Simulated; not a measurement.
Lr4+, configuration [Rn] 5f11 6d2 (not the ground configuration). Calculated with a radial shooting solver on a logarithmic mesh with Libxc functionals: Dirac Kohn-Sham, LDA (Slater exchange, Perdew-Wang correlation), spin-unpolarised, spherical densities, point nucleus; open shells are shared between the two j in proportion to 2j + 1.

Spin-orbit splittings of the eigenvalues, e(l+1/2) - e(l-1/2), with zeta = 2 splitting/(2l+1) and mean radii in bohr:

| shell | occ. | splitting (eV) | zeta (eV) | <r> j=l-1/2 | <r> j=l+1/2 |
|---|---|---|---|---|---|
| 2p | 6 | 6839 | 4559 | 0.03732 | 0.04919 |
| 3p | 6 | 1622 | 1081 | 0.1149 | 0.1361 |
| 3d | 10 | 303.3 | 121.3 | 0.1166 | 0.1226 |
| 4p | 6 | 446.5 | 297.7 | 0.2620 | 0.3020 |
| 4d | 10 | 77.57 | 31.03 | 0.2948 | 0.3060 |
| 4f | 14 | 21.94 | 6.269 | 0.2873 | 0.2926 |
| 5p | 6 | 120.0 | 80.00 | 0.5484 | 0.6307 |
| 5d | 10 | 17.71 | 7.083 | 0.6814 | 0.7083 |
| 5f | 11 | 3.027 | 0.8650 | 0.9039 | 0.9261 |
| 6p | 6 | 21.94 | 14.63 | 1.237 | 1.462 |
| 6d | 2 | 1.946 | 0.7782 | 1.889 | 1.971 |
| 7p | 0 | 4.292 | 2.862 | 2.827 | 3.213 |

Time and hardware: the run behind this took 0.23 s of wall time on one thread (processor not recorded).
